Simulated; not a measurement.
The same molecule with X = F, Cl, Br. PBE0-D4/def2-TZVP geometries, multiplicity 1.

Scalar relativity is left out up to krypton. Spin–orbit coupling is left out; it splits and shifts lone-pair levels of the heavy atoms by tenths of an eV.

```
 X                       molecule  mean X–Ge bond length / Å  ideal-gas entropy at 298 K and 1 bar (rigid rotor, harmonic PBE0-D4/def2-TZVP) / J/(mol·K)  size of the dipole moment (B3LYP/def2-TZVPP) / D  HOMO–LUMO gap (PBE0/def2-TZVPP) / eV
 F   `[CH3][Ge]([CH3])([CH3])[F]`                      1.759                                                                                         376                                              2.57                                  9.26
Br  `[CH3][Ge]([CH3])([CH3])[Br]`                      2.339                                                                                         394                                              2.92                                  8.21
```

(1) Give the row for X = Cl, `[CH3][Ge]([CH3])([CH3])[Cl]`. (Best estimate.)

Answers

(1) The program gave:
| X | molecule | mean X–Ge bond length / Å | ideal-gas entropy at 298 K and 1 bar (rigid rotor, harmonic PBE0-D4/def2-TZVP) / J/(mol·K) | size of the dipole moment (B3LYP/def2-TZVPP) / D | HOMO–LUMO gap (PBE0/def2-TZVPP) / eV |
| --- | --- | --- | --- | --- | --- |
| Cl | `[CH3][Ge]([CH3])([CH3])[Cl]` | 2.182 | 383 | 2.78 | 8.91 |

From F to Br the mean X–Ge bond length rises at each step, by 0.580 Å in all; the ideal-gas entropy at 298 K and 1 bar (rigid rotor, harmonic PBE0-D4/def2-TZVP) rises at each step, by 18 J/(mol·K) in all; the HOMO–LUMO gap (PBE0/def2-TZVPP) falls at each step, by 1.05 eV in all. Bonds lengthen as the atom grows down the group. Dipoles are sizes alone, and their direction can turn along the series.

B3LYP here is the variant with VWN-RPA as its local correlation; programs differ in this.

Positive LUMOs are unbound, so they and the gaps depend on the basis.

Wall-clock times of runs on species here (14 atoms): PBE0-D4/def2-TZVPP single point (3 runs), 2.7 to 5.5 s each on 2 to 4 threads, plus one NVIDIA H100 GPU for 2 of the runs; PBE0-D4/def2-TZVP relaxation (3 runs), 16 to 23 s each on 2 to 4 threads, plus one NVIDIA H100 GPU for 2 of the runs; PBE0-D4/def2-TZVP vibrational analysis (3 runs), 88 s to 4 min each on 2 to 4 threads, plus one NVIDIA H100 GPU for 2 of the runs. They ran on AMD EPYC 7R13 or Arm Neoverse V2. The hosts and some GPUs were shared, so the times are rough. The program was a development build.
